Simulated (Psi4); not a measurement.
Input for Psi4:
```
memory 2 GB

molecule {
0 1
  F    -1.47280910    0.38025170    0.90289400
  C    -0.60161244    0.27084286   -0.10108061
  Cl   -1.16388590    0.86904452   -1.59919652
  C     0.60161244   -0.27084286    0.10108061
  F     1.47280910   -0.38025170   -0.90289400
  Cl    1.16388590   -0.86904452    1.59919652
}

set basis cc-pvdz
set freeze_core true

energy('qcisd(t)')
print_variables()
```

Q: What does this run give for the number of basis functions, total energy, nuclear repulsion energy, MP2 correlation energy?

A: 
- number of basis functions = 92
- total energy = -1194.521730 Ha
- nuclear repulsion energy = 349.4583 Eh
- MP2 correlation energy = -0.8985 Eh
